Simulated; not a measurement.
All-electron atom: Es4+ in [Hg] 5f9 6p4 6f2 (not the ground configuration).

Method: scalar-relativistic Kohn-Sham, B86b exchange with PBE correlation, spin-polarised, spherical densities, finite nucleus; open shells are filled with parallel spins first (spin-orbit coupling, left out, can overturn this in heavy ions); Fermi nuclear charge, rms radius 5.85 fm (estimated from 0.836 A^(1/3) + 0.57 fm); computed with a radial shooting solver on a logarithmic mesh with Libxc functionals.

Energy parts (eV):
total: -919462.77
kinetic: 1117382.03
electron-nucleus: -2355076.84
Hartree: 332922.16
exchange-correlation: -14690.13

Orbitals (lengths in bohr, moments of r in powers of bohr; <r^-3> diverges for s and p1/2):
| orbital | occ. | eigenvalue (eV) | <r^-3> | <r^2> | <1/r> |
|---|---|---|---|---|---|
| 1s up | 1 | -139060.1 | - | 0.0002113 | 140.8 |
| 1s down | 1 | -139060.0 | - | 0.0002113 | 140.8 |
| 2s up | 1 | -26812.50 | - | 0.003125 | 33.26 |
| 2s down | 1 | -26812.42 | - | 0.003125 | 33.26 |
| 2p up | 3 | -21666.70 | 65340 | 0.002916 | 26.56 |
| 2p down | 3 | -21666.59 | 65340 | 0.002916 | 26.56 |
| 3s up | 1 | -6971.983 | - | 0.02005 | 12.17 |
| 3s down | 1 | -6971.130 | - | 0.02005 | 12.17 |
| 3p up | 3 | -5567.185 | 16320 | 0.02219 | 10.31 |
| 3p down | 3 | -5566.275 | 16320 | 0.02218 | 10.31 |
| 3d up | 5 | -4481.867 | 1685 | 0.01861 | 9.474 |
| 3d down | 5 | -4481.137 | 1686 | 0.01860 | 9.475 |
| 4s up | 1 | -1895.268 | - | 0.09105 | 5.332 |
| 4s down | 1 | -1894.673 | - | 0.09106 | 5.331 |
| 4p up | 3 | -1437.620 | 4461 | 0.1085 | 4.594 |
| 4p down | 3 | -1437.113 | 4459 | 0.1085 | 4.593 |
| 4d up | 5 | -1024.246 | 426.1 | 0.1174 | 4.145 |
| 4d down | 5 | -1023.679 | 426.1 | 0.1174 | 4.145 |
| 4f up | 7 | -603.7006 | 98.03 | 0.1117 | 3.806 |
| 4f down | 7 | -602.8439 | 98.03 | 0.1116 | 3.806 |
| 5s up | 1 | -481.8412 | - | 0.3735 | 2.460 |
| 5s down | 1 | -479.2402 | - | 0.3721 | 2.466 |
| 5p up | 3 | -335.7335 | 1140 | 0.4806 | 2.095 |
| 5p down | 3 | -332.5055 | 1148 | 0.4783 | 2.102 |
| 5d up | 5 | -194.8281 | 91.77 | 0.6453 | 1.763 |
| 5d down | 5 | -191.0304 | 92.69 | 0.6409 | 1.771 |
| 6s up | 1 | -116.9180 | - | 1.676 | 1.084 |
| 6s down | 1 | -112.2396 | - | 1.685 | 1.082 |
| 6p up | 3 | -79.2753 | 214.2 | 2.430 | 0.8788 |
| 6p down | 1 | -74.9675 | 209.0 | 2.475 | 0.8701 |
| 5f up | 7 | -65.1324 | 12.22 | 1.228 | 1.274 |
| 5f down | 2 | -60.7300 | 12.37 | 1.231 | 1.278 |
| 6f up | 2 | -20.8088 | 1.062 | 12.44 | 0.3762 |

The highest occupied level is 6f up at -20.809 eV. The electron density at the nucleus is 1.256e+07 e/bohr^3 (large components only). The spin density at the nucleus is -77.63 e/bohr^3 (1s -6.29, 2s -1.36, 3s -25.13, 4s 27.74, 5s -86.28, 6s 13.68). Spin moment in Bohr magnetons: 9.

Run time: the run behind this took 0.34 s (wall time) on one thread of Arm Neoverse V2. The host was shared with other jobs, which can slow a run.
